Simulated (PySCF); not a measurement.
Two-component Hartree-Fock for Cf⁷²⁺ (californium, charge +72)

Start: [Ar] 3d8; 3d3/2 filled at m_j = -3/2, -1/2, +1/2, +3/2; 3d5/2 filled at m_j = -1/2, +1/2, +3/2, +5/2. Calculated with PySCF 2.14 in an even-tempered Gaussian basis (15 s from 27 bohr⁻², ratio 2.8; 13 p from 35 bohr⁻², ratio 2.8; 8 d from 35 bohr⁻², ratio 2.8; 3 f from 120 bohr⁻², ratio 3): generalised Hartree-Fock with the X2C-1e Hamiltonian and a Gaussian nucleus; one run each with spin-orbit coupling (SO) switched off, then screened by Boettger's factors.

```json
{"spinor shell": "1s1/2", "electrons": "2", "ε, spin-free (eV)": "-141157.5", "ε, screened SO (eV)": "-141039.1", "weight of nominal j (screened SO)": "1.000", "rms radius, screened SO (bohr)": "0.0138"}
{"spinor shell": "2s1/2", "electrons": "2", "ε, spin-free (eV)": "-31383.1", "ε, screened SO (eV)": "-31344.2", "weight of nominal j (screened SO)": "1.000", "rms radius, screened SO (bohr)": "0.0559"}
{"spinor shell": "2p1/2", "electrons": "2", "ε, spin-free (eV)": "-26516.6", "ε, screened SO (eV)": "-30483.7", "weight of nominal j (screened SO)": "1.000", "rms radius, screened SO (bohr)": "0.0465"}
{"spinor shell": "2p3/2", "electrons": "4", "ε, spin-free (eV)": "-26516.6", "ε, screened SO (eV)": "-25173.9", "weight of nominal j (screened SO)": "1.000", "rms radius, screened SO (bohr)": "0.0567"}
{"spinor shell": "3s1/2", "electrons": "2", "ε, spin-free (eV)": "-11611.6", "ε, screened SO (eV)": "-11600.2", "weight of nominal j (screened SO)": "1.000", "rms radius, screened SO (bohr)": "0.140"}
{"spinor shell": "3p1/2", "electrons": "2", "ε, spin-free (eV)": "-10232.7", "ε, screened SO (eV)": "-11236.7", "weight of nominal j (screened SO)": "1.000", "rms radius, screened SO (bohr)": "0.132"}
{"spinor shell": "3p3/2", "electrons": "4", "ε, spin-free (eV)": "-10232.7", "ε, screened SO (eV)": "-9880.7", "weight of nominal j (screened SO)": "1.000", "rms radius, screened SO (bohr)": "0.152"}
{"spinor shell": "3d3/2", "electrons": "4", "ε, spin-free (eV)": "-9218.2", "ε, screened SO (eV)": "-9373.8", "weight of nominal j (screened SO)": "0.999", "rms radius, screened SO (bohr)": "0.129"}
{"spinor shell": "3d5/2", "electrons": "4", "ε, spin-free (eV)": "-9218.2", "ε, screened SO (eV)": "-9107.3", "weight of nominal j (screened SO)": "1.000", "rms radius, screened SO (bohr)": "0.134"}
```

```json
{"quantity": "E (hartree)", "spin-free": "-27608.76957", "screened SO": "-27742.80188"}
{"quantity": "M_J", "spin-free": "4", "screened SO": "4"}
{"quantity": "⟨J²⟩", "spin-free": "20.000", "screened SO": "20.000"}
{"quantity": "⟨L²⟩", "spin-free": "12.000", "screened SO": "13.591"}
{"quantity": "⟨S²⟩", "spin-free": "2.000", "screened SO": "1.887"}
```

Each row is a mean over spinors that exchange with the open shell spreads, by up to 52.382 eV (3p3/2).

Breit and QED terms are absent; they matter most for the inner s and p1/2 levels.

Densities and radii are taken from the X2C orbitals without a picture-change correction, which distorts them close to the nucleus.

Without spin-orbit coupling the j labels of p, d and f shells carry no meaning; the spin-free column gives the mean over the occupied spinors of each nl shell.

Run times: of two timed runs behind this, the shorter needed 6.8 s of wall time and the longer 13 s, on one thread of Arm Neoverse V1. The hosts were shared with other jobs, which can slow a run. Work shared with other runs, such as the integrals, isn't counted.
